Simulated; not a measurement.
Relaxation of [disiloxane]+ (intended: bonds 6 H–Si, 2 O–Si; every atom displaced at random, sigma 0.20 A). Method: PBE0/def2-TZVP, unrestricted.

Input:
```yaml
crystal:
  periodic: [false, false, false]
  atoms:
    - { symbol: Si, position_ang: [1.5618, -0.4113, 0.1461] }
    - { symbol: O, position_ang: [0.1576, 0.1473, -0.0083] }
    - { symbol: Si, position_ang: [-1.5578, 0.3444, -0.2468] }
    - { symbol: H, position_ang: [2.1833, -1.1887, -1.1378] }
    - { symbol: H, position_ang: [2.123, 0.9888, 0.0244] }
    - { symbol: H, position_ang: [1.6291, -1.2148, 1.4473] }
    - { symbol: H, position_ang: [-2.3613, -0.3569, 1.0812] }
    - { symbol: H, position_ang: [-2.2379, -0.3288, -1.2388] }
    - { symbol: H, position_ang: [-1.4978, 2.0199, -0.0673] }
basis:
  gaussian: { orbitals: def2-TZVP }
hamiltonian:
  xc: pbe0
total_charge: 1
magnetization:
  spin_polarized: true
  initial_magnetization: 1
relax:
  f_tol: 0.004
  max_steps: 150
  escape_saddle: false
```

Output:

```
[...]
these checks for a lower state are left out or cut short: starts, cluster_reference, orbital_swaps, neighbouring_geometries, increment
integrals: 0.06 GiB planned
951 factors; their error is unknown
mean field: 0.69 GiB planned
mean field -17883.84089358 eV, -657.2190307362 hartree, gradient 2.6e-5 eV, S^2 0.759460; 0 other end points of the search recorded, 0 dependent functions left out
the calculation of the forces begins
reference -17883.84093102 eV, -657.2190321123 hartree; 21, 20 occupied and 120, 121 virtual orbitals, 951 factors
relax step  44: F+E_penalty+E_count = -17883.84089358 eV  Δ(F+E_penalty+E_count) = -1.003e-4 eV  max|allowed force component| = 1.510e-2 eV/Å  Δτ_max = 0.0165 Å  (38 SCF iters, accepted)
these checks for a lower state are left out or cut short: starts, cluster_reference, orbital_swaps, neighbouring_geometries, increment
integrals: 0.06 GiB planned
951 factors; their error is unknown
mean field: 0.69 GiB planned
mean field -17883.84103464 eV, -657.2190359203 hartree, gradient 2.2e-5 eV, S^2 0.759456; 0 other end points of the search recorded, 0 dependent functions left out
the calculation of the forces begins
reference -17883.84107209 eV, -657.2190372964 hartree; 21, 20 occupied and 120, 121 virtual orbitals, 951 factors
relax step  45: F+E_penalty+E_count = -17883.84103464 eV  Δ(F+E_penalty+E_count) = -1.411e-4 eV  max|allowed force component| = 8.943e-3 eV/Å  Δτ_max = 0.0142 Å  (38 SCF iters, accepted)
these checks for a lower state are left out or cut short: starts, cluster_reference, orbital_swaps, neighbouring_geometries, increment
integrals: 0.06 GiB planned
951 factors; their error is unknown
mean field: 0.69 GiB planned
mean field -17883.84127989 eV, -657.2190449329 hartree, gradient 1.5e-5 eV, S^2 0.759452; 0 other end points of the search recorded, 0 dependent functions left out
the calculation of the forces begins
reference -17883.84131736 eV, -657.2190463100 hartree; 21, 20 occupied and 120, 121 virtual orbitals, 951 factors
relax step  46: F+E_penalty+E_count = -17883.84127989 eV  Δ(F+E_penalty+E_count) = -2.452e-4 eV  max|allowed force component| = 2.785e-2 eV/Å  Δτ_max = 0.0317 Å  (37 SCF iters, accepted)
these checks for a lower state are left out or cut short: starts, cluster_reference, orbital_swaps, neighbouring_geometries, increment
integrals: 0.06 GiB planned
951 factors; their error is unknown
mean field: 0.69 GiB planned
mean field -17883.84133632 eV, -657.2190470069 hartree, gradient 2.2e-5 eV, S^2 0.759465; 0 other end points of the search recorded, 0 dependent functions left out
the calculation of the forces begins
reference -17883.84137383 eV, -657.2190483851 hartree; 21, 20 occupied and 120, 121 virtual orbitals, 951 factors
relax step  47: F+E_penalty+E_count = -17883.84133632 eV  Δ(F+E_penalty+E_count) = -5.644e-5 eV  max|allowed force component| = 3.400e-2 eV/Å  Δτ_max = 0.0204 Å  (38 SCF iters, accepted)
these checks for a lower state are left out or cut short: starts, cluster_reference, orbital_swaps, neighbouring_geometries, increment
integrals: 0.06 GiB planned
951 factors; their error is unknown
mean field: 0.69 GiB planned
mean field evaluation 384: about -17883.7719 eV, gradient 1.3e-1 eV
mean field -17883.84140728 eV, -657.2190496145 hartree, gradient 2.7e-5 eV, S^2 0.759458; 0 other end points of the search recorded, 0 dependent functions left out
the calculation of the forces begins
reference -17883.84144478 eV, -657.2190509924 hartree; 21, 20 occupied and 120, 121 virtual orbitals, 951 factors
relax step  48: F+E_penalty+E_count = -17883.84140728 eV  Δ(F+E_penalty+E_count) = -7.096e-5 eV  max|allowed force component| = 2.517e-2 eV/Å  Δτ_max = 0.0046 Å  (32 SCF iters, accepted)
these checks for a lower state are left out or cut short: starts, cluster_reference, orbital_swaps, neighbouring_geometries, increment
integrals: 0.06 GiB planned
951 factors; their error is unknown
mean field: 0.69 GiB planned
mean field -17883.84143901 eV, -657.2190507804 hartree, gradient 2.5e-5 eV, S^2 0.759452; 0 other end points of the search recorded, 0 dependent functions left out
the calculation of the forces begins
reference -17883.84147650 eV, -657.2190521581 hartree; 21, 20 occupied and 120, 121 virtual orbitals, 951 factors
relax step  49: F+E_penalty+E_count = -17883.84143901 eV  Δ(F+E_penalty+E_count) = -3.173e-5 eV  max|allowed force component| = 1.543e-2 eV/Å  Δτ_max = 0.0060 Å  (31 SCF iters, accepted)
these checks for a lower state are left out or cut short: starts, cluster_reference, orbital_swaps, neighbouring_geometries, increment
integrals: 0.06 GiB planned
951 factors; their error is unknown
mean field: 0.69 GiB planned
mean field -17883.84146471 eV, -657.2190517248 hartree, gradient 1.6e-5 eV, S^2 0.759452; 0 other end points of the search recorded, 0 dependent functions left out
the calculation of the forces begins
reference -17883.84150219 eV, -657.2190531024 hartree; 21, 20 occupied and 120, 121 virtual orbitals, 951 factors
relax step  50: F+E_penalty+E_count = -17883.84146471 eV  Δ(F+E_penalty+E_count) = -2.570e-5 eV  max|allowed force component| = 8.184e-3 eV/Å  Δτ_max = 0.0045 Å  (34 SCF iters, accepted)
these checks for a lower state are left out or cut short: starts, cluster_reference, orbital_swaps, neighbouring_geometries, increment
integrals: 0.06 GiB planned
951 factors; their error is unknown
mean field: 0.69 GiB planned
mean field -17883.84148561 eV, -657.2190524929 hartree, gradient 2.2e-5 eV, S^2 0.759456; 0 other end points of the search recorded, 0 dependent functions left out
the calculation of the forces begins
reference -17883.84152309 eV, -657.2190538706 hartree; 21, 20 occupied and 120, 121 virtual orbitals, 951 factors
relax step  51: F+E_penalty+E_count = -17883.84148561 eV  Δ(F+E_penalty+E_count) = -2.090e-5 eV  max|allowed force component| = 6.032e-3 eV/Å  Δτ_max = 0.0082 Å  (40 SCF iters, accepted)
these checks for a lower state are left out or cut short: starts, cluster_reference, orbital_swaps, neighbouring_geometries, increment
integrals: 0.06 GiB planned
951 factors; their error is unknown
mean field: 0.69 GiB planned
mean field -17883.84149164 eV, -657.2190527145 hartree, gradient 2.3e-5 eV, S^2 0.759455; 0 other end points of the search recorded, 0 dependent functions left out
the calculation of the forces begins
reference -17883.84152912 eV, -657.2190540921 hartree; 21, 20 occupied and 120, 121 virtual orbitals, 951 factors
relax step  52: F+E_penalty+E_count = -17883.84149164 eV  Δ(F+E_penalty+E_count) = -6.031e-6 eV  max|allowed force component| = 5.946e-3 eV/Å  Δτ_max = 0.0033 Å  (33 SCF iters, accepted)
these checks for a lower state are left out or cut short: starts, cluster_reference, orbital_swaps, neighbouring_geometries, increment
integrals: 0.06 GiB planned
951 factors; their error is unknown
mean field: 0.69 GiB planned
mean field evaluation 416: about -17883.8414 eV, gradient 8.7e-2 eV
mean field -17883.84149550 eV, -657.2190528565 hartree, gradient 2.4e-5 eV, S^2 0.759453; 0 other end points of the search recorded, 0 dependent functions left out
the calculation of the forces begins
reference -17883.84153298 eV, -657.2190542339 hartree; 21, 20 occupied and 120, 121 virtual orbitals, 951 factors
relax step  53: F+E_penalty+E_count = -17883.84149550 eV  Δ(F+E_penalty+E_count) = -3.862e-6 eV  max|allowed force component| = 3.921e-3 eV/Å  Δτ_max = 0.0028 Å  (31 SCF iters, accepted)
integrals: 0.06 GiB planned
951 factors; their error is unknown
mean field: 0.69 GiB planned
mean field -17883.84149550 eV, -657.2190528565 hartree, gradient 2.4e-5 eV, S^2 0.759453; 3 other end points of the search recorded, 0 dependent functions left out
the calculation of the forces begins
reference -17883.84153298 eV, -657.2190542339 hartree; 21, 20 occupied and 120, 121 virtual orbitals, 951 factors
Total energy: -17883.84153298 eV, -657.2190542339 hartree
Atom 0 at     1.567871    -0.497379     0.066503 Å, force     0.003921     0.001243     0.001376 eV/Å
Atom 1 at     0.041904     0.110058    -0.197156 Å, force    -0.003569    -0.001426    -0.002150 eV/Å
Atom 2 at    -1.571293     0.489776    -0.051734 Å, force     0.000886     0.001333     0.000868 eV/Å
Atom 3 at     2.215499    -0.718413    -1.242948 Å, force    -0.000255     0.000101     0.000499 eV/Å
Atom 4 at     2.121441     0.770933     0.708095 Å, force    -0.000874    -0.001690    -0.000384 eV/Å
Atom 5 at     1.526884    -1.610349     1.033858 Å, force     0.000040     0.000495    -0.000269 eV/Å
Atom 6 at    -2.024721     0.316004     1.341276 Å, force    -0.000103     0.000092    -0.000515 eV/Å
Atom 7 at    -2.068918    -0.646925    -0.938728 Å, force     0.000070     0.000075     0.000184 eV/Å
Atom 8 at    -1.808666     1.786195    -0.719166 Å, force    -0.000117    -0.000223     0.000391 eV/Å
Dipole moment:    -0.010830    -0.028564     0.050939 e Å
```

Vibrations at the relaxed geometry, end of the output:

```
Atom 0 at     1.567871    -0.497379     0.066503 Å, force     0.003863     0.001189     0.001460 eV/Å
Atom 1 at     0.041904     0.110058    -0.197156 Å, force    -0.003525    -0.001355    -0.002313 eV/Å
Atom 2 at    -1.571293     0.489776    -0.051734 Å, force     0.000865     0.001340     0.000940 eV/Å
Atom 3 at     2.215499    -0.718413    -1.242948 Å, force    -0.000266     0.000113     0.000498 eV/Å
Atom 4 at     2.121441     0.770933     0.708095 Å, force    -0.000867    -0.001695    -0.000382 eV/Å
Atom 5 at     1.526884    -1.610349     1.033858 Å, force     0.000060     0.000494    -0.000261 eV/Å
Atom 6 at    -2.024721     0.316004     1.341276 Å, force    -0.000096     0.000071    -0.000503 eV/Å
Atom 7 at    -2.068918    -0.646926    -0.938728 Å, force     0.000090     0.000079     0.000184 eV/Å
Atom 8 at    -1.808666     1.786195    -0.719167 Å, force    -0.000123    -0.000236     0.000378 eV/Å
Dipole moment:    -0.010829    -0.028565     0.050941 e Å
Vibrations: 51.86 120.53 137.18 419.77 451.23 513.87 553.37 670.37 713.98 737.94 748.55 767.41 918.99 938.80 998.64 1919.48 1979.10 2243.69 2251.20 2270.13 2283.50 cm⁻¹, zero-point energy 1.344582 eV
```

Outcome: the intended bonds are there; minimum. Another start of this set ends 20.01 kJ/mol lower at this level (bonds 2 H–O, 4 H–Si, 1 O–Si, 1 Si–Si; C1). <S²> = 0.76. Bonds are judged by distance (1.2 times the sum of covalent radii, 1.32 for bridging hydrogen, 1.5 where pieces are held stiffly; atoms across a flat four-ring of two O, N, S or halogen bridges, and doubly bridged s-block atoms, are not joined).
